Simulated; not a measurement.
Ds I, configuration [Rn] 5f14 6d9 7s1 (a chosen configuration; the ground configuration is not known). Method: scalar-relativistic Kohn-Sham, exchange-only r2SCAN, spin-polarised, spherical densities, finite nucleus; open shells are filled with parallel spins first (spin-orbit coupling, left out, can overturn this in heavy ions); meta-GGA in the generalised Kohn-Sham scheme; Fermi nuclear charge, rms radius 6.05 fm (estimated from 0.836 A^(1/3) + 0.57 fm); computed with a radial shooting solver on a logarithmic mesh with Libxc functionals.

Normalised radial functions P(r) = r R(r), r in bohr:

r	5f up	5f down	7s down
0.0004582	0.0000	0.0000	0.0306
0.0005377	0.0000	0.0000	0.0335
0.000626	0.0000	0.0000	0.0363
0.0007346	0.0000	0.0000	0.0394
0.0008552	0.0000	0.0000	0.0424
0.001004	0.0000	0.0000	0.0457
0.001178	0.0000	0.0000	0.0490
0.001371	0.0000	0.0000	0.0520
0.001609	0.0000	0.0000	0.0551
0.001888	0.0000	0.0000	0.0578
0.002198	0.0000	0.0000	0.0600
0.002579	0.0000	0.0000	0.0616
0.003003	0.0000	0.0000	0.0623
0.003524	0.0000	0.0000	0.0619
0.004135	0.0000	0.0000	0.0599
0.004814	0.0000	0.0000	0.0563
0.005649	0.0001	0.0001	0.0503
0.00663	0.0001	0.0001	0.0417
0.007718	0.0002	0.0002	0.0309
0.009057	0.0004	0.0004	0.0166
0.01054	0.0006	0.0006	0.0005
0.01237	0.0011	0.0011	-0.0187
0.01452	0.0019	0.0019	-0.0391
0.0169	0.0032	0.0032	-0.0579
0.01984	0.0055	0.0055	-0.0749
0.02309	0.0091	0.0091	-0.0855
0.0271	0.0153	0.0153	-0.0877
0.0318	0.0252	0.0252	-0.0775
0.03702	0.0399	0.0400	-0.0547
0.04345	0.0636	0.0636	-0.0173
0.05099	0.0988	0.0989	0.0296
0.05936	0.1463	0.1465	0.0749
0.06965	0.2145	0.2147	0.1112
0.08109	0.2979	0.2982	0.1223
0.09516	0.4036	0.4040	0.0987
0.1117	0.5196	0.5201	0.0377
0.13	0.6246	0.6251	-0.0428
0.1526	0.7057	0.7064	-0.1241
0.179	0.7259	0.7265	-0.1659
0.2084	0.6593	0.6599	-0.1426
0.2446	0.4778	0.4782	-0.0484
0.2847	0.1990	0.1991	0.0789
0.3341	-0.1791	-0.1793	0.1946
0.3921	-0.5878	-0.5884	0.2289
0.4565	-0.9352	-0.9362	0.1559
0.5357	-1.1888	-1.1899	-0.0115
0.6236	-1.2847	-1.2858	-0.1934
0.7318	-1.2338	-1.2346	-0.3242
0.8588	-1.0651	-1.0654	-0.3298
0.9998	-0.8465	-0.8462	-0.2068
1.173	-0.6076	-0.6066	0.0201
1.377	-0.3984	-0.3968	0.2791
1.603	-0.2450	-0.2431	0.4922
1.881	-0.1338	-0.1317	0.6385
2.19	-0.0685	-0.0666	0.6908
2.57	-0.0304	-0.0289	0.6641
3.016	-0.0119	-0.0110	0.5761
3.511	-0.0043	-0.0038	0.4629
4.12	-0.0012	-0.0010	0.3375
4.835	-0.0003	-0.0002	0.2245
5.628	-0.0001	0.0000	0.1390
6.605	0.0000	0.0000	0.0753
7.689	0.0000	0.0000	0.0375
9.023	0.0000	0.0000	0.0157

5f up: eigenvalue -55.406 eV, 1 radial node at r = 0.311 bohr, <r> = 0.752 bohr, 90 % of the charge inside 1.14 bohr. 5f down: eigenvalue -55.237 eV, 1 radial node at r = 0.311 bohr, <r> = 0.751 bohr, 90 % of the charge inside 1.14 bohr. 7s down (empty): eigenvalue -5.973 eV, 6 radial nodes at r = 0.0106, 0.0462, 0.120, 0.260, 0.531, 1.16 bohr, <r> = 2.73 bohr, 90 % of the charge inside 4.09 bohr.

Timing: the run behind this needed 0.34 s of wall time on one thread (processor not recorded).
